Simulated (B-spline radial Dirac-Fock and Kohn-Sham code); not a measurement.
Model: multi-electron Dirac-Fock with separately optimised hole states, Breit and Lamb-shift corrections added in first order. Program: a radial B-spline solver. Free neutral atoms.

Q: Order these X-ray lines by photon energy, lowest first.
A. Hg Lβ1
B. Ir Lβ3
C. At Lγ2
D. Es Lγ6
E. Np Lβ3
F. In Kβ1

A: B (10869.5 eV), A (11822.3 eV), C (16582.2 eV), E (17990.8 eV), D (25716.9 eV), F (27271.9 eV).

Values without a named source are computed, but for edge energies of neutral atoms, which are taken from tables.
